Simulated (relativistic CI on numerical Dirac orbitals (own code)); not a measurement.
Calculated at this level of theory: Dirac-Coulomb-Breit CI, KLI orbitals optimised for each configuration, model QED (radiative potential, 1s self-energy scaled to tabulated hydrogen-like ionisation energies), unscaled Slater integrals (own radial code, finite nucleus).

The strongest absorption lines from the ground level of an ion, among the configurations computed and to levels below about 1750 eV (vacuum wavelength in Å, gf): 8.1228 (0.59), 12.567 (4), 12.664 (0.97), 13.083 (1.1), 25.848 (3.9), 27.485 (1.1), 28.015 (1.9), 29.088 (0.57).

Q: Which ion is it?
A. Sg⁷¹⁺
B. Fm⁶³⁺
C. Cn⁷⁵⁺
D. Sg⁶⁹⁺

A: D. Sg⁶⁹⁺ has 37 electrons and the ground level 4s2 4p6 4d 2D_3/2; the strongest line goes to 4s2 4p5 4d2 2D°_3/2. The pattern of lines fixes the number of electrons, and along that sequence the line energies rise steadily with the charge (about as its square where n changes within one kind of shell, about linearly where n is kept but much faster in heavy ions where fine structure, which grows about as Z⁴, sets the gap, and irregularly where shells cross), which fixes Z. Configurations outside the model, such as inner-shell arrays, can give stronger lines. At this charge energies of transitions that change n are usually good to better than 1 %, and those within a shell (Δn = 0) to a few per cent.

LS names give the leading component of a level, which can be under half, so a name can repeat, a term be missing and a line seem to break the LS rules.

The run behind this took 2.7 s of wall time on one thread of Arm Neoverse N1. The host was shared with other jobs, which can slow a run.
